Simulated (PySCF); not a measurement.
The aim was a calculation of H3Si2, charge +1, singlet, geometry from GFN2-xTB (a state made from the parent by changing its charge) with PySCF with CCSD/STO-3G.

Here is a job for PySCF.
```python
from pyscf import gto, scf, cc

mol = gto.Mole()
mol.atom = '''
Si
Si 1 2.308417
H  1 1.497145 2 100.544499
H  2 1.482704 1 151.433716 3 -3.108808
H  2 1.471482 4 99.916763 1 -179.755407
'''
mol.basis = 'sto-3g'
mol.charge = 1
mol.spin = 2
mol.verbose = 5
mol.build()

mf = scf.UHF(mol)
mf.kernel()

mycc = cc.CCSD(mf)
mycc.kernel()
print('E(CCSD) = %.10f' % mycc.e_tot)
mf.analyze()
```

What the program printed (banner, timings and long lists left out):

```
PySCF version 2.14.0

[INPUT] verbose = 5
[INPUT] max_memory = 4000
[INPUT] num. atoms = 5
[INPUT] num. electrons = 30
[INPUT] charge = 1
[INPUT] spin (= nelec alpha-beta = 2S) = 2
[INPUT] symmetry False subgroup None
[INPUT] Mole.unit = angstrom
[INPUT] Symbol           X                Y                Z      unit          X                Y                Z       unit  Magmom
[...]
[INPUT] ---------------- BASIS SET ----------------
[INPUT] l, kappa, [nprim/nctr], expnt,             c_1 c_2 ...
[INPUT] H
[...]
                                0.62391373        0.53532814
                                0.1688554         0.44463454
[INPUT] Si
[...]
                                74.28083305       0.5353281423
                                20.10329229       0.4446345422
[...]
                                5.389706871       0.3995128261
                                1.752899952       0.7001154689
[...]
                                0.4125648801      0.2255954336
                                0.1614750979      0.900398426
[...]
                                5.389706871       0.6076837186
                                1.752899952       0.3919573931
[...]
                                0.4125648801      0.5951670053
                                0.1614750979      0.462001012

nuclear repulsion = 67.2930982465363
number of shells = 13
number of NR pGTOs = 63
number of NR cGTOs = 21
basis = sto-3g
ecp = {}

******** <class 'pyscf.scf.uhf.UHF'> ********
method = UHF
initial guess = minao
damping factor = 0
level_shift factor = 0
DIIS = <class 'pyscf.scf.diis.CDIIS'>
diis_start_cycle = 1
diis_space = 8
diis_damp = 0
SCF conv_tol = 1e-09
SCF conv_tol_grad = None
SCF max_cycles = 50
direct_scf = True
direct_scf_tol = 1e-13
number electrons alpha = 16  beta = 14
Set gradient conv threshold to 3.16228e-05
E1 = -931.087342127079  E2 = 291.6533349978474  Ecoul = 333.1881086513451  Exc = -41.534773653497666
init E= -572.140908882695
cond(S) = 5.68815985844154

  alpha mo_energy =
[-6.79572899e+01 -6.79390730e+01 -5.96970637e+00 -5.95522399e+00
 -3.98063791e+00 -3.97926243e+00 -3.97657830e+00 -3.96745340e+00
 -3.96676047e+00 -3.96506219e+00 -8.54279256e-01 -6.57819533e-01
 -3.91661997e-01 -2.93551807e-01 -1.67874987e-01 -4.70737706e-02
  1.07340730e-01  2.06315861e-01  3.85393873e-01  4.78672033e-01
  5.61135341e-01]
  beta  mo_energy =
[-6.79572899e+01 -6.79390730e+01 -5.96970637e+00 -5.95522399e+00
[...]
converged SCF energy = -572.646995480016  <S^2> = 2.001602  2S+1 = 3.0010678
E(UCCSD) = -572.7442780714081  E_corr = -0.09728259139217968
E(CCSD) = -572.7442780714
Total Energy =                        -572.646995480015903
[...]
4 H 1s           0.00434   0.01124   0.02598   0.58944  -0.22303
               #21
0 Si 1s          0.00049
0 Si 2s         -0.00412
0 Si 3s          0.18311
0 Si 2px        -0.01236
0 Si 2py         0.00004
0 Si 2pz        -0.00239
0 Si 3px         0.37958
0 Si 3py        -0.00162
0 Si 3pz         0.06864
1 Si 1s          0.00038
1 Si 2s         -0.00185
1 Si 3s          0.17381
1 Si 2px        -0.02481
1 Si 2py        -0.00005
1 Si 2pz        -0.00046
1 Si 3px         0.69353
1 Si 3py         0.00121
1 Si 3pz         0.00950
2 H 1s          -0.08223
3 H 1s          -0.49938
4 H 1s          -0.22237

To work with the spin densities directly, `use mulliken_meta_spin()` only printing them here.

 ** Mulliken spin pop alpha/beta on meta-lowdin orthogonal AOs **
 ** Mulliken Spin Density (per AO)  **
spin_pop of  0 Si 1s        0.00000
spin_pop of  0 Si 2s        0.00000
spin_pop of  0 Si 3s        0.38121
spin_pop of  0 Si 2px      -0.00007
spin_pop of  0 Si 2py       0.00017
spin_pop of  0 Si 2pz       0.00000
spin_pop of  0 Si 3px       0.13071
spin_pop of  0 Si 3py       0.86074
spin_pop of  0 Si 3pz       0.37750
spin_pop of  1 Si 1s        0.00000
spin_pop of  1 Si 2s        0.00000
spin_pop of  1 Si 3s        0.02446
spin_pop of  1 Si 2px       0.00002
spin_pop of  1 Si 2py       0.00002
spin_pop of  1 Si 2pz      -0.00001
spin_pop of  1 Si 3px       0.01375
spin_pop of  1 Si 3py       0.13844
spin_pop of  1 Si 3pz       0.01566
spin_pop of  2 H 1s        0.04732
spin_pop of  3 H 1s        0.02687
spin_pop of  4 H 1s       -0.01679
 ** Mulliken Spin Density (per atom)  **
spin density of  0 Si =      1.75026
spin density of  1 Si =      0.19234
spin density of  2 H =      0.04732
spin density of  3 H =      0.02687
spin density of  4 H =     -0.01679
 ** Mulliken pop alpha/beta on meta-lowdin orthogonal AOs **
 ** Mulliken pop       alpha | beta **
[...]
In total            16.00000 | 14.00000
 ** Mulliken atomic charges   ( Nelec_alpha | Nelec_beta ) **
charge of  0Si =      0.48662  (     7.63182      5.88156 )
charge of  1Si =      0.68622  (     6.75306      6.56072 )
charge of  2H =     -0.05883  (     0.55308      0.50575 )
charge of  3H =     -0.02586  (     0.52636      0.49949 )
charge of  4H =     -0.08816  (     0.53569      0.55247 )

WARN: System has nonzero charge 1; the dipole moment is origin-dependent.
Location of origin: [0. 0. 0.]

Dipole moment(X, Y, Z, Debye):  6.34150,  0.02775, -0.16530
```

Problem. Find the mistake and give the fix.

Solution. The spin was typed as 2, another state of the same parity. The run ends without an error, but with the wrong result: -572.74428 Eh against -572.76258 Eh for the correct input (11.48 kcal/mol). Signs: electrons (alpha, beta) 16, 14 in place of 15, 15; <S^2> 2.00 in place of 0.00. Mend: spin=0.
```diff
 mol.charge = 1
-mol.spin = 2
+mol.spin = 0
 mol.build()
-mf = scf.UHF(mol)
+mf = scf.RHF(mol)
 mf.kernel()
```
